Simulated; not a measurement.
Reactions of C4H6O2, SMILES `C=CCOC=O`.

Calculated with an electronic-structure code (gas phase, PBE0-D4/def2-TZVP geometries, no zero-point term in ΔE). CBS: MP2 limit from def2 TZ/QZ plus the TZ coupled-cluster correction, frozen cores. This one scheme is used for every species, atoms too. DFT in def2-TZVPP. B3LYP here is the variant with VWN-RPA as its local correlation; programs differ in this. Open shells (•) are unrestricted, without spin–orbit coupling. Spin–orbit coupling would lower the free atoms: a little for C, O. One conformer a species, not always the lowest.

```json
{"reaction": "`C=CCOC=O` + `S[Si](Cl)(Cl)Cl` → `C=CS[Si](Cl)(Cl)Cl` + `COC=O`", "B3LYP-D4 (kJ/mol)": "10", "CCSD(T)/CBS(def2) (kJ/mol)": "17"}
{"reaction": "`C=CCOC=O` + NH₃ → `NCOC=O` + `C=C`", "B3LYP-D4 (kJ/mol)": "17", "CCSD(T)/CBS(def2) (kJ/mol)": "22"}
{"reaction": "`C=CCOC=O` → `C/C=C(\\O)C=O`", "B3LYP-D4 (kJ/mol)": "14", "CCSD(T)/CBS(def2) (kJ/mol)": "19"}
{"reaction": "`C=CCOC=O` → `O=CC1(O)CC1`", "B3LYP-D4 (kJ/mol)": "56", "CCSD(T)/CBS(def2) (kJ/mol)": "48"}
{"reaction": "`C=CCOC=O` → 4 C• + 6 H• + 2 O•", "B3LYP-D4 (kJ/mol)": "5145", "CCSD(T)/CBS(def2) (kJ/mol)": "5136"}
{"reaction": "`C=CCOC=O` → `C=C(C)C(=O)O`", "B3LYP-D4 (kJ/mol)": "-75", "CCSD(T)/CBS(def2) (kJ/mol)": "-77"}
{"reaction": "`C=CCOC=O` + `C#CC` → `C=CCC#CC` + `O=CO`", "B3LYP-D4 (kJ/mol)": "-50", "CCSD(T)/CBS(def2) (kJ/mol)": "-50"}
{"reaction": "`C=CCOC=O` → `C=COC=O` + `[CH2]` (triplet)", "B3LYP-D4 (kJ/mol)": "434", "CCSD(T)/CBS(def2) (kJ/mol)": "446"}
```

Largest T1 diagnostic: 0.016, for `O=CO`.

Wall-clock times of runs on species here (3 to 14 atoms): PBE0-D4/def2-TZVPP single point (15 runs), 0.46 to 6 s each on 2 to 4 threads, plus one NVIDIA H100 GPU for one of the runs; PBE0-D4/def2-TZVP vibrational analysis (11 runs), 1.9 s to 2.3 min each on 2 to 4 threads. They ran on various AMD EPYC, Arm Neoverse and Intel Xeon processors (where recorded). Some hosts and some GPUs were shared with other jobs. The program was a development build.
